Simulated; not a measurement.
The osmium ion Os+, configuration [Xe] 4f14 5d6 6s1.

All-electron calculation, scalar-relativistic Kohn-Sham, PBE, spin-polarised, spherical densities, point nucleus; open shells are filled with parallel spins first (spin-orbit coupling, left out, can overturn this in heavy ions). Program: a radial shooting solver on a logarithmic mesh with Libxc functionals.

Energy parts (Ry):
| part | energy |
|---|---|
| total | -34507.2675 |
| kinetic | 38256.4839 |
| electron-nucleus | -85488.9664 |
| Hartree | 13401.4219 |
| exchange-correlation | -676.2069 |

Orbitals (lengths in bohr, moments of r in powers of bohr; <r^-3> diverges for s and p1/2):
| orbital | occ. | eigenvalue (Ry) | <r^-3> | <r> | <1/r> |
|---|---|---|---|---|---|
| 1s up | 1 | -5430.715 | - | 0.01773 | 90.51 |
| 1s down | 1 | -5430.714 | - | 0.01773 | 90.51 |
| 2s up | 1 | -946.2709 | - | 0.07489 | 21.18 |
| 2s down | 1 | -946.2543 | - | 0.07489 | 21.18 |
| 2p up | 3 | -823.9304 | 21900 | 0.06728 | 19.05 |
| 2p down | 3 | -823.9170 | 21900 | 0.06728 | 19.05 |
| 3s up | 1 | -220.6462 | - | 0.1939 | 7.849 |
| 3s down | 1 | -220.6403 | - | 0.1939 | 7.849 |
| 3p up | 3 | -184.7317 | 4936 | 0.1945 | 7.211 |
| 3p down | 3 | -184.7251 | 4936 | 0.1945 | 7.212 |
| 3d up | 5 | -144.6475 | 625.9 | 0.1762 | 6.804 |
| 3d down | 5 | -144.6358 | 625.8 | 0.1762 | 6.804 |
| 4s up | 1 | -47.01876 | - | 0.4318 | 3.346 |
| 4s down | 1 | -47.00269 | - | 0.4318 | 3.346 |
| 4p up | 3 | -35.24113 | 1163 | 0.4594 | 3.033 |
| 4p down | 3 | -35.22605 | 1162 | 0.4594 | 3.032 |
| 4d up | 5 | -20.62938 | 127.2 | 0.4891 | 2.706 |
| 4d down | 5 | -20.61164 | 127.3 | 0.4889 | 2.707 |
| 5s up | 1 | -7.36071 | - | 1.009 | 1.330 |
| 5s down | 1 | -7.22714 | - | 1.003 | 1.341 |
| 4f up | 7 | -4.40121 | 22.88 | 0.5580 | 2.237 |
| 5p up | 3 | -4.38909 | 177.5 | 1.174 | 1.122 |
| 4f down | 7 | -4.37049 | 23.00 | 0.5551 | 2.244 |
| 5p down | 3 | -4.21445 | 182.4 | 1.164 | 1.134 |
| 5d up | 5 | -1.11899 | 9.611 | 1.746 | 0.7479 |
| 6s up | 1 | -1.02831 | - | 2.729 | 0.4645 |
| 5d down | 1 | -0.89789 | 9.730 | 1.769 | 0.7463 |
| 6s down | 0 | -0.84936 | - | 2.850 | 0.4432 |
| 6p up | 0 | -0.56027 | 15.09 | 3.625 | 0.3460 |
| 6p down | 0 | -0.43600 | 11.73 | 3.908 | 0.3187 |

The highest occupied level is 5d down at -12.216 eV. For comparison, the ionisation energy in NIST's Atomic Spectra Database is 17 eV (semi-empirical). In exact Kohn-Sham theory the highest level is minus the ionisation energy, but local and semilocal functionals leave it too shallow, through self-interaction and a potential that decays too fast; potentials with the right tail come closer. Summed over all electrons, <r^2> = 52.47 bohr^2, which gives a Langevin (diamagnetic) susceptibility term of -41.6 x 10^-6 cm^3/mol. The density falls to 0.001 e/bohr^3 at r = 4.13 bohr.

The calculation behind this took 0.45 s (wall time) on one thread (processor not recorded).
